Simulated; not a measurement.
Reactions of CH6BrNSi (`C[SiH](N)Br`).

Gas-phase electronic energies from the program, PBE0-D4/def2-TZVP geometries. CCSD(T)/CBS is the MP2 limit (def2-TZVPP, def2-QZVPP) plus CCSD(T) − MP2 in def2-TZVPP, frozen cores. This one scheme is used for every species, atoms too. DFT in def2-TZVPP. Open shells (•) are unrestricted, without spin–orbit coupling. Spin–orbit coupling would lower the free atoms: clearly for Br. Bonds to Br are less sure, by a few kJ/mol each and by 10 to 20 or more in all where they break to atoms, as the def2 sets lack core-valence functions. Scalar relativity is left out up to krypton. One conformer a species, not always the lowest.

```
                                            reaction  CCSD(T)/CBS(def2) (kJ/mol)
          `C[SiH](N)Br` + HCl → `N[SiH](Cl)Br` + CH₄                         -96
`C[SiH](N)Br` + `O[SiH3]` → `C[SiH](N)O[SiH3]` + HBr                           ?
                     `C[SiH](N)Br` → CH₄ + `N[Si]Br`                           ?
        `C[SiH](N)Br` + CH₃OH → `CO[SiH](N)Br` + CH₄                        -107
              `C[SiH](N)Br` → `[CH3]`• + `N[SiH]Br`•                         406
                      `C[SiH](N)Br` → HBr + `C[Si]N`                         276
                  `C[SiH](N)Br` → CH₃NH₂ + `[SiH]Br`                           ?
                    `C[SiH](N)Br` → Br• + `C[SiH]N`•                         447
                     `C[SiH](N)Br` → `C[Si]Br` + NH₃                         252
               `C[SiH](N)Br` + H₂ → `C[SiH2]N` + HBr                         101
```

(1) Fill in the missing values. (Best estimate.)

Largest T1 diagnostic: 0.013, for `C[SiH]N`•.

Results:

(1) Computed: `C[SiH](N)Br` + `O[SiH3]` → `C[SiH](N)O[SiH3]` + HBr: -16.1 kJ/mol; `C[SiH](N)Br` → CH₄ + `N[Si]Br`: +126.3 kJ/mol; `C[SiH](N)Br` → CH₃NH₂ + `[SiH]Br`: +348.9 kJ/mol.

Wall times of runs on species here (2 to 14 atoms): PBE0-D4/def2-TZVPP single point (20 runs), 0.05 to 7.5 s each on 2 to 4 threads, plus one NVIDIA H100 GPU for one of the runs; PBE0-D4/def2-TZVP vibrational analysis (18 runs), 0.15 s to 2.4 min each on 2 to 4 threads. They ran on various AMD EPYC and Arm Neoverse processors (where recorded). Some hosts and some GPUs were shared with other jobs. The program was a development build.
